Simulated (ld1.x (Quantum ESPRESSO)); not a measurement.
**PBE TM semilocal dataset for tungsten (W), scalar-relativistic all-electron reference.**

ld1.x (Quantum ESPRESSO) 7.5 was run on this input:

```
&input
   title='W', zed=74., rel=1, dft='PBE', iswitch=3,
   config='[Xe] 4f14 5d4 6s2 6p0',
   nld=3, rlderiv=2.25, eminld=-8.0, emaxld=5.0, deld=0.04
 /
 &inputp
   pseudotype=1, tm=.true., lloc=0,
   nlcc=.true., new_core_ps=.true., rcore=1.30,
   file_pseudopw='W.pp', file_wfcaegen='ae.wfc', file_wfcncgen='nc.wfc'
 /
3
5P  2  1   6.00   0.00  2.05  2.05  0.0
5D  3  2   4.00   0.00  1.75  1.75  0.0
5S  1  0   2.00   0.00  1.25  1.25  0.0
 &test
   configts(1)='5s2 5p6 5d4 6s2 6p0'
 /
```

Command:

```bash
ld1.x < W.in > W.out
```

Resulting log (shortened: banner, matrices, multipoles, cross overlaps and the repeated all-electron block are left out):

```
Program LD1 v.7.5
     --------------------------- All-electron run ----------------------------

     W
     scalar relativistic calculation

     atomic number is 74.00
     dft =PBE   lsd =0 sic =0 latt =0  beta=0.20 tr2=1.0E-14
     Exchange-correlation= PBE
                           (   1   4   3   4   0   0   0)
     mesh =1273 r(mesh) =  99.08072 a.u. xmin = -7.00 dx = 0.01250
     1 Ry =  13.60569312 eV, c = 137.03599908

     n l     nl                  e(Ry)          e(Ha)          e(eV)
     1 0     1S 1( 2.00)     -5108.0325     -2554.0163    -69498.3227
     2 0     2S 1( 2.00)      -881.6250      -440.8125    -11995.1197
     2 1     2P 1( 6.00)      -770.9375      -385.4687    -10489.1389
     3 0     3S 1( 2.00)      -203.0444      -101.5222     -2762.5605
     3 1     3P 1( 6.00)      -170.2715       -85.1358     -2316.6624
     4 0     4S 1( 2.00)       -41.8880       -20.9440      -569.9155
     4 1     4P 1( 6.00)       -31.1402       -15.5701      -423.6836
     3 2     3D 1(10.00)      -132.6048       -66.3024     -1804.1802
     5 0     5S 1( 2.00)        -5.8117        -2.9059       -79.0726
     5 1     5P 1( 6.00)        -3.1753        -1.5876       -43.2016
     4 2     4D 1(10.00)       -17.5243        -8.7621      -238.4301
     4 3     4F 1(14.00)        -2.4407        -1.2203       -33.2069
     5 2     5D 1( 4.00)        -0.3293        -0.1646        -4.4800
     6 0     6S 1( 2.00)        -0.4199        -0.2099        -5.7127
     6 1     6P 1( 0.00)        -0.1001        -0.0500        -1.3613

     final scf error:  6.9E-15 reached in  30 iterations

     Etot =  -32285.036163 Ry,  -16142.518081 Ha, -439260.294494 eV

     Ekin =   35580.599384 Ry,   17790.299692 Ha,  484098.716355 eV
     Encl =  -79832.739882 Ry,  -39916.369941 Ha,-1086179.759999 eV
     Eh   =   12612.479938 Ry,    6306.239969 Ha,  171601.531560 eV
     Exc  =    -645.375604 Ry,    -322.687802 Ha,   -8780.782411 eV

     normalization and overlap integrals

     s(1S/1S) =  1.000000  <r> =   0.0183  <r2> =    0.0005  r(max) =   0.0115
     s(2S/2S) =  1.000000  <r> =   0.0776  <r2> =    0.0071  r(max) =   0.0653
     s(2P/2P) =  1.000000  <r> =   0.0694  <r2> =    0.0059  r(max) =   0.0541
     s(3S/3S) =  1.000000  <r> =   0.2010  <r2> =    0.0462  r(max) =   0.1842
     s(3P/3P) =  1.000000  <r> =   0.2013  <r2> =    0.0470  r(max) =   0.1842
     s(4S/4S) =  1.000000  <r> =   0.4495  <r2> =    0.2281  r(max) =   0.4204
     s(4P/4P) =  1.000000  <r> =   0.4780  <r2> =    0.2599  r(max) =   0.4419
     s(3D/3D) =  1.000000  <r> =   0.1824  <r2> =    0.0390  r(max) =   0.1490
     s(5S/5S) =  1.000000  <r> =   1.0670  <r2> =    1.2795  r(max) =   0.9593
     s(5P/5P) =  1.000000  <r> =   1.2493  <r2> =    1.7716  r(max) =   1.0870
     s(4D/4D) =  1.000000  <r> =   0.5113  <r2> =    0.3030  r(max) =   0.4531
     s(4F/4F) =  1.000000  <r> =   0.6078  <r2> =    0.4644  r(max) =   0.4310
     s(5D/5D) =  1.000000  <r> =   2.0741  <r2> =    5.2814  r(max) =   1.4858
     s(6S/6S) =  1.000000  <r> =   3.1762  <r2> =   11.5366  r(max) =   2.6736
     s(6P/6P) =  1.000000  <r> =   4.8422  <r2> =   27.6044  r(max) =   3.7469

     ------------------------ End of All-electron run ------------------------

     --------------------- Generating NC pseudopotential ---------------------

      Generating local pot.: lloc=0, matching radius rcloc =   1.2500

      Computing core charge for nlcc:

       r > 1.31 : true rho core
      Core charge pseudized with two Bessel functions
      Integrated core pseudo-charge :   9.44

      Wfc   5P  rcut= 2.056  Using Troullier-Martins method

      Wfc   5D  rcut= 1.770  Using Troullier-Martins method

     ------------------- End of pseudopotential generation -------------------

     Computing logarithmic derivative in   2.25851
     Computing logarithmic derivative in   2.25851
     Computing the partial wave expansion
       no projector for channel:   0
     R is outside the sphere for l=    1 j= 0.00
     R is outside the sphere for l=    2 j= 0.00

     ---------------------- Testing the pseudopotential ----------------------

     W
     scalar relativistic calculation

     atomic number is 74.00   valence charge is 14.00
     dft =PBE   lsd =0 sic =0 latt =0  beta=0.20 tr2=1.0E-14
     mesh =1273 r(mesh) =  99.08072 xmin = -7.00 dx = 0.01250

     n l     nl             e AE (Ry)        e PS (Ry)    De AE-PS (Ry)
     1 0     5S   1( 2.00)       -5.81173       -5.81178        0.00005
     2 1     5P   1( 6.00)       -3.17526       -3.17526       -0.00000
     3 2     5D   1( 4.00)       -0.32927       -0.32927       -0.00000
     2 0     6S   1( 2.00)       -0.41988       -0.43253        0.01265  !
     3 1     6P   1( 0.00)       -0.10005       -0.11154        0.01148  !

     eps = 2.7E-15  iter = 19

     Etot =  -32285.036163 Ry,  -16142.518081 Ha, -439260.294494 eV
     Etotps =  -151.860716 Ry,     -75.930358 Ha,   -2066.170299 eV

     Ekin =      42.277774 Ry,      21.138887 Ha,     575.218424 eV
     Encl =    -270.027009 Ry,    -135.013504 Ha,   -3673.904613 eV
     Ehrt =     107.980326 Ry,      53.990163 Ha,    1469.147173 eV
     Ecxc =     -33.181226 Ry,     -16.590613 Ha,    -451.453573 eV
     (Ecc =     -13.917290 Ry,      -6.958645 Ha,    -189.354382 eV)
     Epseu=       1.089418 Ry,       0.544709 Ha,      14.822288 eV

     ---------------------- End of pseudopotential test ----------------------
```

ld1.x takes every shell without a wave as core, so the model core holds the 6s electrons as well and exchange and correlation see them twice. This cancels in the reference configuration, but the file is broken for other ones, and its errors say nothing about a proper core correction.

Generation and configuration tests took about 1.9 s on one core of a shared server CPU.

Transferability test of the new file with ld1.x, input:

```
&input
   title='W', zed=74., rel=1, dft='PBE', iswitch=2,
   config='[Xe] 4f14 5d4 6s2 6p0'
 /
 &test
   file_pseudo='W.pp', nconf=8,
   configts(1)='5s2 5p6 5d4 6s2 6p0',
   configts(2)='5s2 5p6 5d4 6s1 6p0',
   configts(3)='5s2 5p6 5d4 6s0 6p0',
   configts(4)='5s2 5p6 5d3 6s0 6p0',
   configts(5)='5s2 5p6 5d5 6s1 6p0',
   configts(6)='5s2 5p6 5d3 6s2 6p1',
   configts(7)='5s2 5p6 5d4 6s1 6p1',
   configts(8)='5s1 5p6 5d4 6s2 6p0'
 /
```

```bash
ld1.x < W.test.in > W.test.out
```

Pseudopotential blocks of its output, shortened (energy terms left out):

```
     ---------------------- Testing the pseudopotential ----------------------

     n l     nl             e AE (Ry)        e PS (Ry)    De AE-PS (Ry)
     1 0     5S   1( 2.00)       -5.81173       -5.81178        0.00005
     2 1     5P   1( 6.00)       -3.17526       -3.17526       -0.00000
     3 2     5D   1( 4.00)       -0.32927       -0.32927       -0.00000
     2 0     6S   1( 2.00)       -0.41988       -0.43253        0.01265  !
     3 1     6P   1( 0.00)       -0.10005       -0.11154        0.01148  !

     eps = 4.5E-15  iter = 17

     Etot =  -32285.036163 Ry,  -16142.518081 Ha, -439260.294494 eV
     Etotps =  -151.860716 Ry,     -75.930358 Ha,   -2066.170301 eV

     ---------------------- End of pseudopotential test ----------------------

          ---------------------- Testing the pseudopotential ----------------------

     n l     nl             e AE (Ry)        e PS (Ry)    De AE-PS (Ry)
     1 0     5S   1( 2.00)       -6.36222       -6.38075        0.01853  !
     2 1     5P   1( 6.00)       -3.72754       -3.74486        0.01732  !
     3 2     5D   1( 4.00)       -0.86192       -0.87827        0.01634  !
     2 0     6S   1( 1.00)       -0.89530       -0.93052        0.03522  !
     3 1     6P   1( 0.00)       -0.50053       -0.54116        0.04063  !

     eps = 4.7E-16  iter = 22

     Etot =  -32284.383265 Ry,  -16142.191633 Ha, -439251.411371 eV
     Etotps =  -151.184177 Ry,     -75.592089 Ha,   -2056.965523 eV
     dEtot_ae =       0.652898 Ry
     dEtot_ps =       0.676539 Ry,   Delta E=      -0.023641 Ry

     ---------------------- End of pseudopotential test ----------------------

          ---------------------- Testing the pseudopotential ----------------------

     n l     nl             e AE (Ry)        e PS (Ry)    De AE-PS (Ry)
     1 0     5S   1( 2.00)       -6.99354       -7.03151        0.03797  !
     2 1     5P   1( 6.00)       -4.35840       -4.39399        0.03559  !
     3 2     5D   1( 4.00)       -1.46122       -1.49563        0.03441  !
     2 0     6S   1( 0.00)       -1.41739       -1.47957        0.06218  !
     3 1     6P   1( 0.00)       -0.95514       -1.03200        0.07686  !

     eps = 7.9E-15  iter = 26

     Etot =  -32283.230847 Ry,  -16141.615423 Ha, -439235.731921 eV
     Etotps =  -149.982753 Ry,     -74.991377 Ha,   -2040.619313 eV
     dEtot_ae =       1.805316 Ry
     dEtot_ps =       1.877963 Ry,   Delta E=      -0.072647 Ry

     ---------------------- End of pseudopotential test ----------------------

          ---------------------- Testing the pseudopotential ----------------------

     n l     nl             e AE (Ry)        e PS (Ry)    De AE-PS (Ry)
     1 0     5S   1( 2.00)       -7.93503       -7.97678        0.04175  !
     2 1     5P   1( 6.00)       -5.27905       -5.31910        0.04004  !
     3 2     5D   1( 3.00)       -2.28639       -2.32634        0.03996  !
     2 0     6S   1( 0.00)       -2.08186       -2.16086        0.07900  !
     3 1     6P   1( 0.00)       -1.53018       -1.64027        0.11009  !

     eps = 7.0E-15  iter = 16

     Etot =  -32281.365306 Ry,  -16140.682653 Ha, -439210.349951 eV
     Etotps =  -148.079597 Ry,     -74.039798 Ha,   -2014.725551 eV
     dEtot_ae =       3.670856 Ry
     dEtot_ps =       3.781119 Ry,   Delta E=      -0.110263 Ry

     ---------------------- End of pseudopotential test ----------------------

          ---------------------- Testing the pseudopotential ----------------------

     n l     nl             e AE (Ry)        e PS (Ry)    De AE-PS (Ry)
     1 0     5S   1( 2.00)       -5.66960       -5.67861        0.00901  !
     2 1     5P   1( 6.00)       -3.04333       -3.05130        0.00796  !
     3 2     5D   1( 5.00)       -0.24382       -0.24952        0.00571  !
     2 0     6S   1( 1.00)       -0.37816       -0.39527        0.01711  !
     3 1     6P   1( 0.00)       -0.08390       -0.09632        0.01242  !

     eps = 3.2E-15  iter = 24

     Etot =  -32284.923063 Ry,  -16142.461532 Ha, -439258.755698 eV
     Etotps =  -151.735331 Ry,     -75.867665 Ha,   -2064.464346 eV
     dEtot_ae =       0.113099 Ry
     dEtot_ps =       0.125385 Ry,   Delta E=      -0.012286 Ry

     ---------------------- End of pseudopotential test ----------------------

          ---------------------- Testing the pseudopotential ----------------------

     n l     nl             e AE (Ry)        e PS (Ry)    De AE-PS (Ry)
     1 0     5S   1( 2.00)       -6.10223       -6.07988       -0.02235  !
     2 1     5P   1( 6.00)       -3.45229       -3.43138       -0.02090  !
     3 2     5D   1( 3.00)       -0.53871       -0.52279       -0.01592  !
     2 0     6S   1( 2.00)       -0.54475       -0.54731        0.00255
     3 1     6P   1( 1.00)       -0.17498       -0.18085        0.00588  !

     eps = 5.9E-15  iter = 24

     Etot =  -32284.740861 Ry,  -16142.370430 Ha, -439256.276706 eV
     Etotps =  -151.581849 Ry,     -75.790924 Ha,   -2062.376116 eV
     dEtot_ae =       0.295302 Ry
     dEtot_ps =       0.278867 Ry,   Delta E=       0.016435 Ry

     ---------------------- End of pseudopotential test ----------------------

          ---------------------- Testing the pseudopotential ----------------------

     n l     nl             e AE (Ry)        e PS (Ry)    De AE-PS (Ry)
     1 0     5S   1( 2.00)       -5.92984       -5.91885       -0.01099  !
     2 1     5P   1( 6.00)       -3.29368       -3.28259       -0.01109  !
     3 2     5D   1( 4.00)       -0.43350       -0.42438       -0.00912  !
     2 0     6S   1( 1.00)       -0.49664       -0.50399        0.00735  !
     3 1     6P   1( 1.00)       -0.15553       -0.16200        0.00647  !

     eps = 2.7E-15  iter = 20

     Etot =  -32284.705784 Ry,  -16142.352892 Ha, -439255.799470 eV
     Etotps =  -151.529046 Ry,     -75.764523 Ha,   -2061.657696 eV
     dEtot_ae =       0.330378 Ry
     dEtot_ps =       0.331670 Ry,   Delta E=      -0.001292 Ry

     ---------------------- End of pseudopotential test ----------------------

          ---------------------- Testing the pseudopotential ----------------------

     n l     nl             e AE (Ry)        e PS (Ry)    De AE-PS (Ry)
     1 0     5S   1( 1.00)       -6.78459       -6.80250        0.01791  !
     2 1     5P   1( 6.00)       -4.09607       -4.11636        0.02029  !
     3 2     5D   1( 4.00)       -1.08787       -1.09295        0.00508  !
     2 0     6S   1( 2.00)       -0.99071       -1.02060        0.02989  !
     3 1     6P   1( 0.00)       -0.55240       -0.59516        0.04275  !

     eps = 2.4E-15  iter = 21

     Etot =  -32278.757825 Ry,  -16139.378912 Ha, -439174.873354 eV
     Etotps =  -145.568362 Ry,     -72.784181 Ha,   -1980.558468 eV
     dEtot_ae =       6.278338 Ry
     dEtot_ps =       6.292354 Ry,   Delta E=      -0.014016 Ry

     ---------------------- End of pseudopotential test ----------------------
```
